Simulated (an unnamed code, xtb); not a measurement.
**Two isomers of C4H4FN3**

We compare X, `C=Cc1nc(F)n[nH]1`, a singlet, with Y, `C=C(F)c1nc[nH]n1`, a singlet. Both are isolated molecules in the gas phase, relaxed with PBE-D3(BJ)/def2-SVP; the shapes shown needn't be the lowest conformers.

X (Å):

```xyz
12

C    -1.1959    0.1403   -0.7949
C     0.0523    0.6504   -0.7447
C     1.1956   -0.0895   -0.2357
C     2.5127   -1.5060    0.5669
F     2.9678   -2.6301    1.0876
N     1.2158   -1.3411    0.2480
N     3.3343   -0.4815    0.3362
N     2.4660    0.4171   -0.1794
H    -1.3902   -0.8838   -0.4404
H    -2.0374    0.7295   -1.1867
H     0.2544    1.6757   -1.0980
H     2.7999    1.3393   -0.4670
```

Y (Å):

```yaml
atoms:
  - { symbol: C, position_ang: [-3.1944, -0.4585, -1.0912] }
  - { symbol: C, position_ang: [-2.4191, 0.6063, -1.3630] }
  - { symbol: C, position_ang: [-1.1554, 0.9474, -0.6909] }
  - { symbol: C, position_ang: [0.6194, 1.9698, -0.1896] }
  - { symbol: F, position_ang: [-2.7582, 1.4860, -2.3202] }
  - { symbol: N, position_ang: [-0.4076, 2.0481, -1.0231] }
  - { symbol: N, position_ang: [0.4834, 0.8686, 0.6017] }
  - { symbol: N, position_ang: [-0.6433, 0.1984, 0.3008] }
  - { symbol: H, position_ang: [-4.1241, -0.6281, -1.6502] }
  - { symbol: H, position_ang: [-2.8883, -1.1579, -0.3032] }
  - { symbol: H, position_ang: [1.4661, 2.6644, -0.1181] }
  - { symbol: H, position_ang: [1.0976, 0.5235, 1.3426] }
```

Energies in hartree; the thermal terms are from GFN2-xTB frequencies at re-optimised GFN2-xTB minima (ideal gas, soft modes damped towards free rotors, one conformer each, 298.15 K, 1 atm) and include the zero-point energy:

|  | X | Y |
| --- | --- | --- |
| E, CCSD(T)/def2-SVP | −417.483612 | −417.478542 |
| E, MP2/def2-SVP | −417.404251 | −417.400378 |
| E, MP2/def2-TZVPP | −418.174203 | −418.171267 |
| zero-point energy | 0.081985 | 0.081795 |
| H(298 K) − E | 0.089648 | 0.089436 |
| G(298 K) − E | 0.050809 | 0.050465 |

**Question.** Correct the CCSD(T) difference for the basis set by the MP2 change, then work out ΔE, ΔE₀, ΔH and ΔG for X → Y in kcal/mol (1 Eh = 627.51 kcal/mol) and the equilibrium ratio [Y]/[X].

**Answer.** 1. Differences Y − X: CCSD(T) +0.005070, MP2 in the small set +0.003873, MP2 in the large set +0.002936 Eh.
2. ΔE = +0.005070 + (+0.002936 − (+0.003873)) = +0.004133 Eh = +2.59 kcal/mol.
3. ΔE₀ = ΔE + ΔZPE = +0.004133 + (−0.000190) Eh = +2.47 kcal/mol.
4. ΔH = ΔE + (−0.000212) Eh = +2.46 kcal/mol.
5. ΔG = ΔE + (−0.000344) Eh = +2.38 kcal/mol, so ΔS = (ΔH − ΔG)/T = +1.2 J/(mol K).
6. kT = 0.9442 mEh, so K = [Y]/[X] = exp(−ΔG/kT) = exp(−4.01) ≈ 0.018.

Structure X is favoured at this temperature. An error of 1 kcal/mol in ΔG would change K by a factor of 5.4. Mirror images and further conformers aren't counted.

As drawn, both hold the same kinds of bond in the same numbers.

Other levels gave ΔE = +4.8 (GFN2-xTB); +2.8 (HF/STO-3G, GFN2-xTB geometries); +3.9 (r2SCAN-D4/def2-SVP, GFN2-xTB geometries); +3.7 (PBE-D3(BJ)/def2-SVP); +5.2 (HF/def2-SVP); +2.4 (MP2/def2-SVP); +3.2 (CCSD(T)/def2-SVP) kcal/mol. The correlated steps freeze 8 core orbitals. Programs: unnamed code, xtb 6.7.1.

Wall times with 12 atoms in the input: unnamed code (10 runs), 0.16 to 27 s each. They ran on 4 threads of Arm Neoverse V1. Each time covers all that its run computed. The hosts were shared, and the unnamed code was a development build.
